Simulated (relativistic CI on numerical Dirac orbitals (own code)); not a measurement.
Calculated levels, Pa49+

Method of calculation: Dirac-Coulomb-Breit CI, orbitals from a KLI potential per configuration, model QED (radiative potential, 1s self-energy scaled to tabulated hydrogen-like ionisation energies), unscaled Slater integrals (own radial code, finite nucleus).

Configurations in the expansion (outside the closed core [Ar] 3d10): 4s2 4p6 4d6, 4s2 4p6 4d5 4f, 4s2 4p5 4d7, 4s2 4p4 4d8, 4s 4p6 4d7, 4s 4p6 4d6 4f, 4p6 4d8, 4s 4p5 4d8, 4s2 4p6 4d5 5s, 4s2 4p6 4d5 5d, 4s2 4p4 4d7 5s, 4s2 4p6 4d4 5s2, 4s 4p6 4d6 5s, 4s2 4p6 4d5 6s, 4p6 4d7 5s, 4s 4p6 4d5 5s2. Levels of other configurations are missing.

The lowest level is 4s2 4p6 4d6 3F_4, with 42 % of that term; Hund's rules for 4s2 4p6 4d6 give 5D with J = 4, of which the calculation keeps J, while another term leads.

```
No.   Configuration  Term  J  E (cm⁻¹)   %     Next component (%)  Landé g  Lifetime (s)
  1     4s2 4p6 4d6    3F  4         0  42                  27 5D    1.228              
  2     4s2 4p6 4d6    3P  2     30729  38                  22 3D    1.247      1.26e+02
  3     4s2 4p6 4d6    3P  0    109653  57                  31 1S               3.02e-01
  4     4s2 4p6 4d6    5D  3    397544  58                  27 3F    1.325      6.24e-07
  5     4s2 4p6 4d6    5D  4    403975  46                  23 3H    1.186      7.06e-07
  6     4s2 4p6 4d6    5D  1    416471  44                  32 3P    1.250      5.48e-07
  7     4s2 4p6 4d6    3G  5    443107  62                  38 3H    1.130      3.15e-06
  8     4s2 4p6 4d6    3H  6    447082  65                  35 1I    1.101      6.63e-03
  9     4s2 4p6 4d6    3F  2    466708  46                  25 3P    1.000      1.08e-06
 10     4s2 4p6 4d6    3D  3    475818  34                  25 3G    1.072      1.75e-06
 11     4s2 4p6 4d6    3P  0    510020  60                  34 1S               5.93e-05
 12     4s2 4p6 4d6    3P  1    533141  70                  24 3D    1.249      1.42e-06
 13     4s2 4p6 4d6    1G  4    537312  47                  24 3F    1.053      4.08e-05
 14     4s2 4p6 4d6    3D  2    538449  28                  25 1D    1.117      7.77e-06
 15     4s2 4p6 4d6    3F  3    542995  57                  38 1F    1.057      2.85e-06
 16     4s2 4p6 4d6    5D  2    818387  66                  23 3P    1.428      3.03e-07
 17     4s2 4p6 4d6    5D  0    829088  66                  33 1S               2.71e-07
 18     4s2 4p6 4d6    3H  4    849194  42                  35 3F    1.104      3.84e-07
 19     4s2 4p6 4d6    5D  3    859240  34                  20 3D    1.204      4.06e-07
 20     4s2 4p6 4d6    3H  5    871731  62                  38 3G    1.089      6.58e-07
 21     4s2 4p6 4d6    1I  6    890649  65                  35 3H    1.052      1.12e-06
 22     4s2 4p6 4d6    3F  3    896966  43                  37 3G    0.984      5.89e-07
 23     4s2 4p6 4d6    3D  1    900154  51                  39 3P    0.980      4.79e-07
 24     4s2 4p6 4d6    1G  4    916751  48                  37 3G    1.044      7.96e-07
 25     4s2 4p6 4d6    3F  2    918490  35                  32 3P    1.052      6.91e-07
 26     4s2 4p6 4d6    3F  2    966786  65                  20 3P    0.894      4.52e-07
 27     4s2 4p6 4d6    3F  4    991564  61                  34 1G    1.153      7.33e-07
 28     4s2 4p6 4d6    1D  2   1060883  75                  11 3P    1.033      8.21e-07
 29     4s2 4p6 4d6    1S  0   1135400  79                  20 3P               6.17e-07
 30     4s2 4p6 4d6    3P  1   1269299  58                  42 5D    1.494      1.93e-07
 31     4s2 4p6 4d6    1G  4   1329593  35                  24 3F    1.032      2.86e-07
 32     4s2 4p6 4d6    3P  2   1350351  28                  26 1D    1.172      2.95e-07
 33     4s2 4p6 4d6    3F  3   1361358  36                  24 1F    1.065      3.10e-07
 34     4s2 4p6 4d6    3P  0   1748864  62                  23 1S               1.57e-07
 35  4s2 4p6 4d5 4f   3H°  4   2166080  19                 18 3G°    1.048      8.11e-10
 36  4s2 4p6 4d5 4f   3F°  3   2178714  18                 18 3G°    1.075      9.49e-10
 37  4s2 4p6 4d5 4f   3F°  2   2199051  24                 17 3D°    1.031      3.50e-09
 38  4s2 4p6 4d5 4f   3H°  5   2221496  18                 17 3G°    1.090      6.48e-10
 39  4s2 4p6 4d5 4f   5D°  1   2221630  24                 21 3D°    1.123      4.97e-10
 40     4s2 4p5 4d7   5G°  6   2239323  58                 32 3H°    1.253      6.75e-11
 41  4s2 4p6 4d5 4f   3P°  0   2241115  40                 39 5D°               4.95e-09
 42     4s2 4p5 4d7   3G°  5   2257945  38                 31 5F°    1.214      4.29e-11
 43     4s2 4p5 4d7   3D°  3   2268853  44                 15 3F°    1.237      4.44e-11
 44     4s2 4p5 4d7   3P°  0   2278334  57                 34 1S°               5.87e-11
 45     4s2 4p5 4d7   3P°  2   2284095  21                 16 3D°    1.231      3.29e-11
 46  4s2 4p6 4d5 4f   3F°  4   2295185  18     15 4s2 4p5 4d7 3F°    1.195      8.88e-11
 47  4s2 4p6 4d5 4f   5G°  6   2347910  27                 26 3H°    1.205      1.14e-09
 48     4s2 4p5 4d7   3P°  2   2366755  32                 28 1D°    1.236      5.78e-11
 49     4s2 4p5 4d7   3F°  4   2368228  48                 21 5D°    1.248      6.44e-11
 50     4s2 4p5 4d7   3F°  4   2403704  19  12 4s2 4p6 4d5 4f 3F°    1.211      2.84e-12
 51     4s2 4p5 4d7   3D°  3   2407367  27  10 4s2 4p6 4d5 4f 3D°    1.272      4.03e-12
 52     4s2 4p5 4d7   3D°  3   2413765  26                  9 5P°    1.219      5.54e-12
 53  4s2 4p6 4d5 4f   3G°  5   2418300  18                 15 3H°    1.120      3.11e-12
 54  4s2 4p6 4d5 4f   3P°  1   2433216  16     16 4s2 4p5 4d7 3P°    1.267      3.93e-12
 55  4s2 4p6 4d5 4f   3D°  2   2441754  15                 13 5D°    1.204      3.02e-12
 56     4s2 4p5 4d7   3D°  3   2442442  23  11 4s2 4p6 4d5 4f 3G°    1.140      3.37e-12
 57     4s2 4p5 4d7   3S°  1   2452421  16                 16 1P°    1.191      9.98e-12
 58  4s2 4p6 4d5 4f   3D°  1   2525579  23                 18 5F°    0.839      3.38e-12
 59  4s2 4p6 4d5 4f   5I°  4   2547891  20                 19 5F°    1.058      9.82e-10
 60  4s2 4p6 4d5 4f   7F°  3   2553148  19                 19 3G°    1.080      2.09e-10
 61  4s2 4p6 4d5 4f   7F°  2   2564103  22                 18 3F°    1.070      4.92e-11
 62  4s2 4p6 4d5 4f   3P°  0   2569008  30                 28 7F°               8.50e-10
 63  4s2 4p6 4d5 4f   3D°  1   2575771  27                 24 7F°    0.930      1.66e-11
 64  4s2 4p6 4d5 4f   5I°  5   2577929  27                 21 3H°    1.016      4.76e-10
 65  4s2 4p6 4d5 4f   3K°  6   2580318  28                 28 3I°    0.999      1.15e-09
 66  4s2 4p6 4d5 4f   3I°  5   2586352  19                 17 3G°    1.091      3.79e-10
 67  4s2 4p6 4d5 4f   5G°  3   2591140  22                 20 5H°    0.944      3.58e-11
 68  4s2 4p6 4d5 4f   3G°  4   2595628  19                 18 5H°    1.086      1.96e-10
 69  4s2 4p6 4d5 4f   5G°  2   2596530  47                 16 3F°    0.734      1.16e-09
 70  4s2 4p6 4d5 4f   3K°  7   2603512  31                 18 3L°    1.040      4.98e-08
```

Energies count from the lowest computed level; ° marks odd parity; lifetimes are radiative, by E1, M1, E2, M2 decay to levels of this space only.

The mean weight of the leading LS term, summed over parents, in these 70 levels is 39 %, and that of the leading jj configuration (from the same eigenvectors) 88 %, so jj coupling describes them better and the LS labels are nominal.

At this charge energies of transitions that change n are usually good to better than 1 %, and those within a shell (Δn = 0) to a few per cent.

LS names give the leading component of a level, which can be under half, so a name can repeat, a term be missing and a line seem to break the LS rules.

Cost: the run behind this took 1.4 s on one thread (processor not recorded).
